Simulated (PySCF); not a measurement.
A side-by-side comparison of computed properties.

First species: C8H8O.
InChI=1S/C8H8O/c9-7-6-8-4-2-1-3-5-8/h1-5,7H,6H2

Second species: C4H2F4P (charge +1).
SMILES: `FC1=C[P@H+]1C(F)=C(F)F`

Levels: CAM-B3LYP/def2-SVPD for HOMO energy, LUMO energy, HOMO–LUMO gap, static isotropic polarisability and electronic spatial extent ⟨r²⟩ about the centre of nuclear charge; TDDFT CAM-B3LYP/def2-SVPD for lowest singlet excitation; TDA CAM-B3LYP/def2-SVPD for lowest triplet excitation (Tamm–Dancoff); GFN2-xTB for rotational constant A and rotational constant C. Geometries: GFN2-xTB. Each species is one conformer at its optimised geometry, gas phase, non-relativistic unless stated; the electronic structure was computed with PySCF and density fitting.

Dipoles, sizes and rotational constants follow the conformer. The torsions of the flexible species, by atom-mapped SMILES:
- `[O:1]=[CH:2][CH2:3][c:4]1[cH:5][cH:6][cH:7][cH:8][cH:9]1`: O1–C2–C3–C4 -122°, C2–C3–C4–C5 -85°
- `[F:1][C:2]1=[CH:3][P@H+:4]1[C:5]([F:6])=[C:7]([F:8])[F:9]`: C3–P4–C5–F6 24°

| property | column X | column Y |
| --- | --- | --- |
| HOMO energy | -14.28 eV | -8.48 eV |
| LUMO energy | -5.88 eV | 0.10 eV |
| HOMO–LUMO gap | 8.40 eV | 8.58 eV |
| lowest singlet excitation | 5.58 eV | 4.31 eV |
| lowest triplet excitation (Tamm–Dancoff) | 3.79 eV | 3.71 eV |
| static isotropic polarisability | 68.6 au | 92.6 au |
| electronic spatial extent ⟨r²⟩ about the centre of nuclear charge | 1526 bohr² | 1305 bohr² |
| rotational constant A | 3.000 GHz | 4.018 GHz |
| rotational constant C | 0.660 GHz | 0.889 GHz |

(1) Which column belongs to which species?

(2) How does each property change from the first species to the second?

Results:

(1) Column X is the second species and column Y the first. The first has 17 atoms and 64 electrons, the second 11 and 76; their charges are 0 and +1, their HOMO energies -8.48 eV and -14.28 eV.

(2) HOMO energy -5.80 eV; LUMO energy -5.98 eV; HOMO–LUMO gap -0.18 eV; lowest singlet excitation +1.27 eV; lowest triplet excitation (Tamm–Dancoff) +0.08 eV; static isotropic polarisability -24.0 au; electronic spatial extent ⟨r²⟩ about the centre of nuclear charge +221 bohr²; rotational constant A -1.018 GHz; rotational constant C -0.229 GHz.

On the first: The vertical singlet–triplet gap S1 − T1 is 0.60 eV (TDDFT singlet less Tamm–Dancoff triplet; S1: HOMO−2→LUMO, weight 0.35, beside HOMO→LUMO, weight 0.35; T1: HOMO→LUMO, weight 0.40, beside HOMO−2→LUMO, weight 0.30). In wavenumbers S1 is 34800 cm⁻¹ (1 eV = 8065.54 cm⁻¹).

On the second: The principal polarisabilities are 52.1, 55.1 and 98.5 au; their mean is the isotropic value. The vertical singlet–triplet gap S1 − T1 is 1.79 eV (TDDFT singlet less Tamm–Dancoff triplet; S1: HOMO→LUMO, weight 0.94; T1: HOMO→LUMO, weight 0.82).

Of two timed runs behind this (TDDFT CAM-B3LYP/def2-SVPD; inputs of 11 to 17 atoms), the shorter took 58 s of wall time and the longer 95 s, on one thread (processor not recorded).
